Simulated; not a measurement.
Total energies of (Me)3Zr-NH-SiH3 (C₃H₁₃NSiZr) from the program at PBE0-D4/def2-TZVP, gas phase (1 Eh = 27.2114 eV = 2625.5 kJ/mol). The reference geometry is relaxed at PBE-D4/def2-SVP.

```csv
state,geometry,energy (Eh)
charge 0 singlet,reference,-513.22196
charge 1 doublet,reference,-512.89599
charge 0 triplet,relaxed at PBE-D4/def2-SVP,-513.10618
free Zr atom (triplet),–,-46.88229
free C atom (triplet),–,-37.80537
free N atom (quartet),–,-54.54382
free Si atom (triplet),–,-289.24943
free H atom (doublet),–,-0.50104
```

In the def2 sets Zr takes a core potential; there is no spin–orbit coupling.

Q: Work out the vertical ionisation energy to the doublet.

A: E(charge 1 doublet) − E(charge 0 singlet) = -512.89599 − (-513.22196) = 0.32597 Eh = 8.87 eV. For comparison, −ε of the highest occupied level is 7.23 eV at this level, 1.64 eV less.

Q: Which of the charge 0 states is lowest, and how far above it are the others?

A: The singlet. triplet: -513.10618 − (-513.22196) = 0.11578 Eh = 304.0 kJ/mol.

Q: What is the binding energy per atom against free atoms?

A: Atoms: 1 × (-46.88229) + 3 × (-37.80537) + 1 × (-54.54382) + 1 × (-289.24943) + 13 × (-0.50104) = -510.60517 Eh. Binding: -510.60517 − (-513.22196) = 2.61679 Eh = 71.21 eV, or 3.75 eV for each of 19 atoms (no zero-point energy, no counterpoise term).

Run times: 3 timed runs behind this (PBE0-D4/def2-TZVP single point; inputs of 19 atoms) needed 3 to 19 s of wall time each, on 4 threads of Intel Xeon 6975P-C. Launch command: `dft run in.yaml --threads 4 --pin off --events-out ev --progress --plain --max-ram 4787MiB`. The hosts were shared, and the program was a development build.
